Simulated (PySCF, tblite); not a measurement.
Species: C6H15O2P.
SMILES with atom numbers: `[CH3:1][C:2]([CH3:3])([CH3:4])[P@@:5]([CH3:6])(=[O:7])[CH2:8][OH:9]` (hydrogens: H10, H11, H12 on C1; H13, H14, H15 on C3; H16, H17, H18 on C4; H19, H20, H21 on C6; H22, H23 on C8; H24 on O9)

Cartesian coordinates in Å at the GFN2-xTB level; atoms count from 1:
```xyz
24
C6H15O2P angstrom
C     -1.6690   -1.2373   -0.5288
C     -0.9729    0.0937   -0.2668
C     -1.6795    0.8436    0.8574
C     -0.9101    0.9311   -1.5365
P      0.7262   -0.3292    0.3821
C      1.5922    1.2202    0.8367
O      0.7099   -1.2969    1.4911
C      1.7587   -1.0099   -1.0102
O      2.9442   -1.4596   -0.4186
H     -1.1933   -1.7676   -1.3525
H     -1.6156   -1.8623    0.3606
H     -2.7164   -1.0794   -0.7820
H     -2.7397    0.9588    0.6363
H     -1.5797    0.2860    1.7876
H     -1.2487    1.8334    0.9970
H     -0.3922    0.3957   -2.3296
H     -1.9201    1.1534   -1.8786
H     -0.3978    1.8744   -1.3616
H      2.6364    0.9495    0.9911
H      1.1819    1.5775    1.7786
H      1.5239    1.9875    0.0734
H      2.0269   -0.2485   -1.7430
H      1.2274   -1.8309   -1.5144
H      2.6957   -1.9634    0.3717
```

Theory: PBE0/pcSseg-1 in PySCF (dipole) on a GFN2-xTB geometry, gas phase.

Masses are those of the commonest isotopes; rigid-rotor values at the optimised geometry. The values belong to one conformer with, in the numbering `[CH3:1][C:2]([CH3:3])([CH3:4])[P@@:5]([CH3:6])(=[O:7])[CH2:8][OH:9]`, C2–P5–C8–O9 -173°, P5–C8–O9–H 46°.

Question: What are A, B and C (GHz)?

Answer: Ia = 257.06, Ib = 494.21, Ic = 516.65 u·Å²; 505379 MHz·u·Å²/I gives 1966, 1023 and 978.2 MHz, that is A = 1.9660, B = 1.0226, C = 0.9782 GHz.

Question: Classify the top.

Answer: A near-prolate asymmetric top. Ray's parameter κ = (2B − A − C)/(A − C) = -0.910; −1 is the prolate and +1 the oblate limit.

Question: What does the inertial defect say?

Answer: Not planar: Δ = Ic − Ia − Ib = -234.62 u·Å². For a rigid frame Δ = −2 Σ m c², so Σ m c² = 117.31 u·Å² lies off the ab plane: 26.14 from hydrogen and 91.17 from heavier atoms. The atom farthest from that plane is 2.22 Å away.

Question: Where do the levels up to J = 5 lie, in cm⁻¹?

Answer: Above 0(0,0):
J = 1: 1(0,1) 0.0667, 1(1,1) 0.0982, 1(1,0) 0.0997
J = 2: 2(0,2) 0.2002, 2(1,2) 0.2302, 2(1,1) 0.2346, 2(2,1) 0.3290, 2(2,0) 0.3291
J = 3: 3(0,3) 0.4002, 3(1,3) 0.4282, 3(1,2) 0.4371, 3(2,2) 0.5293, 3(2,1) 0.5295, 3(3,1) 0.6903, 3(3,0) 0.6903
J = 4: 4(0,4) 0.6666, 4(1,4) 0.6921, 4(1,3) 0.7069, 4(2,3) 0.7962, 4(2,2) 0.7969, 4(3,2) 0.9574, 4(3,1) 0.9574, 4(4,1) 1.1828, 4(4,0) 1.1828
J = 5: 5(0,5) 0.9993, 5(1,5) 1.0218, 5(1,4) 1.0440, 5(2,4) 1.1298, 5(2,3) 1.1315, 5(3,3) 1.2913, 5(3,2) 1.2913, 5(4,2) 1.5166, 5(4,1) 1.5166, 5(5,1) 1.8063, 5(5,0) 1.8063
Those of J = 1 are B + C, A + C and A + B.

Question: Which types of transition are allowed, and where do some lines up to J = 2 fall?

Answer: The dipole components are |μa| = 2.66 D, |μb| = 0.67 D, |μc| = 2.63 D. The squared components, which scale the intensities, stand as 1.00 : 0.06 : 0.98 (a : b : c). Some lines, for components of 0.1 D or more:

```json
{"type": "c", "branch": "Q", "J(Ka,Kc)": "2(1,2) ← 2(0,2)", "MHz": "900", "lower level (cm⁻¹)": "0.200"}
{"type": "c", "branch": "Q", "J(Ka,Kc)": "1(1,1) ← 1(0,1)", "MHz": "943", "lower level (cm⁻¹)": "0.067"}
{"type": "b", "branch": "Q", "J(Ka,Kc)": "1(1,0) ← 1(0,1)", "MHz": "988", "lower level (cm⁻¹)": "0.067"}
{"type": "b", "branch": "Q", "J(Ka,Kc)": "2(1,1) ← 2(0,2)", "MHz": "1034", "lower level (cm⁻¹)": "0.200"}
{"type": "a", "branch": "R", "J(Ka,Kc)": "1(0,1) ← 0(0,0)", "MHz": "2001", "lower level (cm⁻¹)": "0.000"}
{"type": "c", "branch": "Q", "J(Ka,Kc)": "2(2,1) ← 2(1,1)", "MHz": "2830", "lower level (cm⁻¹)": "0.235"}
{"type": "b", "branch": "Q", "J(Ka,Kc)": "2(2,0) ← 2(1,1)", "MHz": "2832", "lower level (cm⁻¹)": "0.235"}
{"type": "b", "branch": "R", "J(Ka,Kc)": "1(1,1) ← 0(0,0)", "MHz": "2944", "lower level (cm⁻¹)": "0.000"}
{"type": "b", "branch": "Q", "J(Ka,Kc)": "2(2,1) ← 2(1,2)", "MHz": "2963", "lower level (cm⁻¹)": "0.230"}
{"type": "c", "branch": "R", "J(Ka,Kc)": "1(1,0) ← 0(0,0)", "MHz": "2989", "lower level (cm⁻¹)": "0.000"}
{"type": "b", "branch": "R", "J(Ka,Kc)": "2(0,2) ← 1(1,1)", "MHz": "3057", "lower level (cm⁻¹)": "0.098"}
{"type": "a", "branch": "R", "J(Ka,Kc)": "2(1,2) ← 1(1,1)", "MHz": "3957", "lower level (cm⁻¹)": "0.098"}
{"type": "a", "branch": "R", "J(Ka,Kc)": "2(0,2) ← 1(0,1)", "MHz": "4000", "lower level (cm⁻¹)": "0.067"}
{"type": "a", "branch": "R", "J(Ka,Kc)": "2(1,1) ← 1(1,0)", "MHz": "4046", "lower level (cm⁻¹)": "0.100"}
{"type": "b", "branch": "R", "J(Ka,Kc)": "2(1,2) ← 1(0,1)", "MHz": "4901", "lower level (cm⁻¹)": "0.067"}
{"type": "c", "branch": "R", "J(Ka,Kc)": "2(1,1) ← 1(0,1)", "MHz": "5034", "lower level (cm⁻¹)": "0.067"}
{"type": "b", "branch": "R", "J(Ka,Kc)": "2(2,1) ← 1(1,0)", "MHz": "6876", "lower level (cm⁻¹)": "0.100"}
{"type": "c", "branch": "R", "J(Ka,Kc)": "2(2,0) ← 1(1,0)", "MHz": "6878", "lower level (cm⁻¹)": "0.100"}
{"type": "c", "branch": "R", "J(Ka,Kc)": "2(2,1) ← 1(1,1)", "MHz": "6920", "lower level (cm⁻¹)": "0.098"}
{"type": "b", "branch": "R", "J(Ka,Kc)": "2(2,0) ← 1(1,1)", "MHz": "6922", "lower level (cm⁻¹)": "0.098"}
```

Its GFN2-xTB frequencies are all real (lowest 41 cm⁻¹). Constants of a rigid frame at the computed geometry: no zero-point averaging, no centrifugal distortion. A rigid rotor knows nothing of internal rotation, which can split or shift real lines.

On Intel Xeon 6975P-C, one thread, on a shared host, this took 46 s of wall time (with the writing of density and orbital grids) and 1.1 GiB of memory at its peak. This is the PBE0/pcSseg-1 job that gave the dipole, with the shieldings it also computed.
